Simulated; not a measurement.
The numbers below are computed, except where a source is named.
Species: Mt. Configuration: [Rn] 5f13 6d9 7s1 (a chosen configuration; the ground configuration is not known).

Level of theory: Dirac Kohn-Sham, PBEsol, spin-unpolarised, spherical densities, finite nucleus; open shells fill j = l - 1/2 first; Fermi nuclear charge, rms radius 6.02 fm (estimated from 0.836 A^(1/3) + 0.57 fm) (a radial shooting solver on a logarithmic mesh with Libxc functionals).

Energy parts (eV):
| part | energy |
|---|---|
| total | -1195632.73 |
| kinetic | 1656295.12 |
| electron-nucleus | -3264360.62 |
| Hartree | 430244.83 |
| exchange-correlation | -17812.06 |

Orbitals (lengths in bohr, moments of r in powers of bohr):
| orbital | occ. | eigenvalue (eV) | <r^2> | <r^4> | <1/r> |
|---|---|---|---|---|---|
| 1s1/2 | 2 | -177733.3 | 0.0001553 | 7.442e-08 | 173.5 |
| 2s1/2 | 2 | -35632.02 | 0.002215 | 9.100e-06 | 46.04 |
| 2p1/2 | 2 | -34681.23 | 0.001443 | 4.812e-06 | 46.51 |
| 2p3/2 | 4 | -25390.35 | 0.002592 | 0.00001329 | 27.82 |
| 3s1/2 | 2 | -9470.797 | 0.01457 | 0.0003264 | 16.25 |
| 3p1/2 | 2 | -9007.212 | 0.01276 | 0.0002648 | 16.27 |
| 3p3/2 | 4 | -6775.560 | 0.01874 | 0.0005505 | 11.29 |
| 3d3/2 | 4 | -6045.070 | 0.01375 | 0.0003332 | 11.20 |
| 3d5/2 | 6 | -5650.393 | 0.01528 | 0.0004026 | 10.41 |
| 4s1/2 | 2 | -2660.339 | 0.06568 | 0.006174 | 6.932 |
| 4p1/2 | 2 | -2435.412 | 0.06389 | 0.005979 | 6.852 |
| 4p3/2 | 4 | -1806.701 | 0.08826 | 0.01126 | 5.157 |
| 4d3/2 | 4 | -1454.702 | 0.08422 | 0.01079 | 4.989 |
| 4d5/2 | 6 | -1350.174 | 0.09126 | 0.01260 | 4.710 |
| 4f5/2 | 6 | -887.3407 | 0.07903 | 0.01059 | 4.492 |
| 4f7/2 | 8 | -856.9431 | 0.08214 | 0.01138 | 4.388 |
| 5s1/2 | 2 | -669.9098 | 0.2569 | 0.09168 | 3.195 |
| 5p1/2 | 2 | -570.9787 | 0.2678 | 0.1011 | 3.092 |
| 5p3/2 | 4 | -394.5992 | 0.3675 | 0.1904 | 2.434 |
| 5d3/2 | 4 | -249.9291 | 0.4205 | 0.2599 | 2.229 |
| 5d5/2 | 6 | -224.4619 | 0.4570 | 0.3073 | 2.114 |
| 5f5/2 | 6 | -56.1159 | 0.6719 | 0.7761 | 1.720 |
| 5f7/2 | 7 | -51.0661 | 0.7059 | 0.8625 | 1.675 |
| 6s1/2 | 2 | -113.3991 | 1.104 | 1.718 | 1.401 |
| 6p1/2 | 2 | -79.1228 | 1.284 | 2.387 | 1.287 |
| 6p3/2 | 4 | -44.5513 | 1.939 | 5.576 | 0.9982 |
| 6d3/2 | 4 | -7.2681 | 4.056 | 30.97 | 0.7054 |
| 6d5/2 | 5 | -4.9321 | 4.980 | 49.59 | 0.6415 |
| 7s1/2 | 1 | -7.7784 | 8.256 | 109.4 | 0.4746 |

The highest occupied level is 6d5/2 at -4.932 eV. The density falls to 0.001 e/bohr^3 at r = 4.46 bohr. The electron density at the nucleus is 2.67e+07 e/bohr^3. Summed over all electrons, <r^2> = 80.75 bohr^2, which gives a Langevin (diamagnetic) susceptibility term of -64 x 10^-6 cm^3/mol.

The calculation behind this needed 0.2 s of wall time on one thread (processor not recorded).
